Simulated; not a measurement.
Ideal-gas functions of Cl2HISi, SMILES `Cl[SiH](Cl)I` at 600 K and 1 bar, from a frequency run at PBE0-D4/def2-TZVP.

Molar mass 226.9 g/mol, point group Cs (symmetry number 1), electronic degeneracy 1, moments of inertia 210.561, 532.664, 712.093 u Å². Harmonic wavenumbers (cm⁻¹, unscaled): 125, 140, 214, 366, 541, 596, 766, 786, 2286.

Use S(trans) = R[1.5 ln M + 2.5 ln T − 1.1517]; rotational temperatures θ = 24.2544 K / I; S(rot) = R[ln(√π/σ · √(T³/θAθBθC)) + 1.5]; for each mode x = 1.438777 ν̃/T, S = R[x/(eˣ − 1) − ln(1 − e⁻ˣ)] and H = RT x/(eˣ − 1); 1 cm⁻¹ = 0.0119627 kJ/mol; R = 8.31446 J/(mol·K).

**Question.** By hand: the entropy, in J/(mol·K).

**Answer.** Translation 191.0. Rotation: θ = 0.1152, 0.0455, 0.0341 K, giving 132.9. Vibration, mode by mode: 18.36, 17.43, 13.95, 9.66, 6.71, 6.02, 4.34, 4.18, 0.23, in all 80.9. Electronic 0.0. Sum 404.8 J/(mol·K).

**Question.** By hand: H − E and G − E in kJ/mol, counted from the electronic energy.

**Answer.** Zero-point energy ½ × 5820 × 0.0119627 = 34.8; thermal vibration 23.6; translation, rotation and pV give 4 RT = 20.0. H − E = 78.4 kJ/mol, and G − E = 78.4 − 600 × 404.8/1000 = -164.5 kJ/mol.

Vibration gives 20 % of the entropy, 35.8 J/(mol·K) of it from the modes under 150 cm⁻¹: soft modes count most, and the harmonic formula is weakest for them.

Wall times of runs on this molecule (5 atoms): PBE0-D4/def2-TZVP relaxation, 30 s; PBE0-D4/def2-TZVP vibrational analysis, 73 s. They ran on 2 threads (processor not recorded). The program was a development build.
